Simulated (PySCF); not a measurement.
**Exercise with solution: oscillator strength and radiative lifetime**

B(F)(Me)2(NH3) (C₂H₉BFN), SMILES CB(C)F.N (of its parts, which are bonded in the computed structure), neutral, multiplicity 1.

Geometry: B3LYP-D3(BJ)/def2-SVP. The structure was generated by enumeration; whether it is a known compound was not checked.

TDDFT-PBE/def2-SVPD (PySCF) puts the first singlet state with f over 0.02 at 6.13 eV (vertical), with the transition dipole (-0.066, 0.610, 0.000) in atomic units.

Q: Find the oscillator strength, the wavelength and the radiative lifetime that this transition would have in vacuum if emission retraced absorption.

A: 
|μ|² = 0.3765 au, so |μ| = 1.56 D. ΔE = 6.13/27.211 = 0.2253 hartree. f = (2/3) ΔE |μ|² = 0.057 (the program prints 0.056).
λ = 1239.84/6.13 = 202 nm; ν = 49442 cm⁻¹.
Einstein's coefficient A = 0.6670 ν² f s⁻¹ (ν in cm⁻¹) = 9.2e7 s⁻¹, so τ = 1/A = 11 ns. This state is S2; the lower singlet has f = 0.013. The figure is the radiative limit of this one transition; relaxation, internal conversion, crossing to triplets and a medium change what is measured.
